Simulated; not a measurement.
Species: Ca4+. Configuration: [Ne] 3s2 3p4. All-electron calculation, scalar-relativistic Kohn-Sham, LDA (Slater exchange, Perdew-Wang correlation), spin-polarised, spherical densities, finite nucleus; open shells are filled with parallel spins first; Fermi nuclear charge, rms radius 3.4776 fm. Program: a radial shooting solver on a logarithmic mesh with Libxc functionals.

Unscreened Slater integrals over Kohn-Sham orbitals (hartree). They are taken over the spin-up orbitals. Empty in this configuration: 3d.

\begin{tabular}{lr}
integral & value \\ \hline
F0(3p,3p) & 0.77998 \\
F2(3p,3p) & 0.39583 \\
F0(3p,3s) & 0.79974 \\
G1(3p,3s) & 0.53435 \\
F0(3p,2p) & 1.0538 \\
F2(3p,2p) & 0.20997 \\
G0(3p,2p) & 0.085020 \\
G2(3p,2p) & 0.087549 \\
F0(3p,3d) & 0.74079 \\
F2(3p,3d) & 0.36505 \\
G1(3p,3d) & 0.45210 \\
G3(3p,3d) & 0.27898 \\
F0(3s,3s) & 0.82155 \\
F0(3s,2p) & 1.0882 \\
G1(3s,2p) & 0.091970 \\
F0(3s,3d) & 0.75910 \\
G2(3s,3d) & 0.35031 \\
F0(2p,2p) & 2.7947 \\
F2(2p,2p) & 1.3051 \\
F0(2p,3d) & 0.95257 \\
F2(2p,3d) & 0.17749 \\
G1(2p,3d) & 0.12555 \\
G3(2p,3d) & 0.071028 \\
F0(3d,3d) & 0.71000 \\
F2(3d,3d) & 0.34796 \\
F4(3d,3d) & 0.22077 \\
\end{tabular}

Derived for the open shells (J is the average intra-shell exchange parameter used in DFT+U). 3p: J = F2/5 = 0.07917 hartree; in LS coupling 1D lies 6 F2/25 = 0.09500 hartree above 3P.

The calculation behind this took 0.11 s on one thread (processor not recorded).
